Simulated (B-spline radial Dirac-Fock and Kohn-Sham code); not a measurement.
# Po⁶⁹⁺: eigenvalues, ΔSCF and the reference

System: the Po⁶⁹⁺ ion, configuration 1s2 2s2 2p6 3s2 3p3.

The density-functional columns are spherical, spin-unpolarised Dirac-Kohn-Sham results without Breit or QED terms: −ε is minus the orbital energy of the initial state and ΔSCF the difference of two total energies. The reference in the last column comes from Dirac-Fock ΔSCF + Breit + QED. All numbers are from a B-spline atomic structure program, in eV; a selection of levels is shown. For the 1s level of heavy atoms much of the gap between ΔSCF and the reference is the Breit and QED part, -533.3 eV here; for other levels the error of the functional can be larger.

```
     level   LDA −ε  LDA ΔSCF  Dirac-Fock
    K (1s)  99027.3   99757.4     99229.4
   L1 (2s)  22575.3   22754.8     22777.9
L3 (2p3/2)  19503.3   19692.0     19659.3
   M1 (3s)   9066.2    9140.1      9128.9
 M2,3 (3p)   8410.0    8484.8      8467.9
```

Values without a named source are computed, but for edge energies of neutral atoms, which are taken from tables.
